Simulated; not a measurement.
The gradient vanishes at this geometry of AsH3 (point group D3h).

```xyz
4

As     0.0000     0.0000     0.0000
H     -0.7304     0.0000     1.2651
H     -0.7304     0.0000    -1.2651
H      1.4608     0.0000     0.0000
```
Charge 0, spin multiplicity 1.

**Question.** A frequency calculation with Hartree-Fock/def2-TZVP, restricted follows. What does it show?

**Answer.** First-order saddle, 1215i cm⁻¹. Vibrational wavenumbers (cm⁻¹): 1215i, 981, 981, 2550, 2597, 2597. The lowest imaginary mode moves mainly H2, H3, H4. Stepping along it and relaxing lowers the energy by 41.2 kcal/mol: the bonds are kept, in a shape that is pyramidal, angles summing to 283° (that point against this one: As–H 1.51 against 1.46 Å; sorted bond angles differing by up to 26°), and the point group is then C3v (minimum).
